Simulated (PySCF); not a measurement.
Members of one series of related molecules.

All values: CAM-B3LYP/def2-SVPD (PySCF) at PBE0-D3(BJ)/def2-SVP geometries, gas phase, one conformer each. Core orbitals are frozen in the response; Δα² is half the sum of the squared differences of the principal polarisabilities.

Question: Rank by HOMO–LUMO gap, highest first.
A. `CC(C)(C)[SiH2]CN`
B. `CC(=O)[SiH2]C(C)(C)C`
C. `C/N=C\[SiH2]C(C)(C)C`
D. `CC(C)(C)[SiH2]C(F)F`

Answer: D (10.49 eV), A (9.46 eV), C (8.46 eV), B (8.24 eV).

Question: Rank by HOMO energy, highest first.
A. `CC(C)(C)[SiH2]C(F)F`
B. `C(=N/C)/[SiH2]C(C)(C)C`
C. `CC(C)(C)[SiH2]CN`

Answer: B (-8.14 eV), C (-8.29 eV), A (-9.41 eV).

Question: Rank by polarisability anisotropy Δα, lowest first.
A. `[CH3:1][C:2](=[O:3])[SiH2:4][C:5]([CH3:6])([CH3:7])[CH3:8]` with C1–C2–Si4–C5 176°
B. `[CH3:1][C:2]([CH3:3])([CH3:4])[SiH2:5][CH:6]([F:7])[F:8]` with C2–Si5–C6–F7 -54°
C. `[CH3:1][C:2]([CH3:3])([CH3:4])[SiH2:5][CH2:6][NH2:7]` with C2–Si5–C6–N7 -55°, Si5–C6–N7–H 179° and -63°
D. `[CH3:1]/[N:2]=[CH:3]\[SiH2:4][C:5]([CH3:6])([CH3:7])[CH3:8]` with N2–C3–Si4–C5 179°

Answer: B (1.81 Å³), C (2.04 Å³), A (3.61 Å³), D (5.95 Å³).

All values together:

| SMILES | formula | μ (D) | HOMO (eV) | LUMO (eV) | α (Å³) | Δα (Å³) | electrons | α per electron (Å³) | ΔSCF removal energy (eV) |
| --- | --- | --- | --- | --- | --- | --- | --- | --- | --- |
| CC(C)(C)[SiH2]C(F)F | C5H12F2Si | 2.63 | -9.41 | 1.07 | 13.35 | 1.81 | 74 | 0.180 | 10.06 |
| CC(C)(C)[SiH2]CN | C5H15NSi | 1.21 | -8.29 | 1.17 | 14.58 | 2.04 | 66 | 0.221 | 9.05 |
| CC(=O)[SiH2]C(C)(C)C | C6H14OSi | 1.98 | -8.20 | 0.04 | 15.43 | 3.61 | 72 | 0.214 | 8.89 |
| C/N=C\[SiH2]C(C)(C)C | C6H15NSi | 1.63 | -8.14 | 0.32 | 16.34 | 5.95 | 72 | 0.227 | 8.82 |

Conformers: `[CH3:1][C:2]([CH3:3])([CH3:4])[SiH2:5][CH:6]([F:7])[F:8]` with C2–Si5–C6–F7 -54°; `[CH3:1][C:2]([CH3:3])([CH3:4])[SiH2:5][CH2:6][NH2:7]` with C2–Si5–C6–N7 -55°, Si5–C6–N7–H 179° and -63°; `[CH3:1][C:2](=[O:3])[SiH2:4][C:5]([CH3:6])([CH3:7])[CH3:8]` with C1–C2–Si4–C5 176°; `[CH3:1]/[N:2]=[CH:3]\[SiH2:4][C:5]([CH3:6])([CH3:7])[CH3:8]` with N2–C3–Si4–C5 179°.

Cost: 4 timed runs behind this (TDDFT CAM-B3LYP/def2-SVPD; inputs of 20 to 23 atoms) needed 6.4 to 12 min of wall time each, on one thread of Arm Neoverse N1. The hosts were shared with other jobs, which can slow a run.
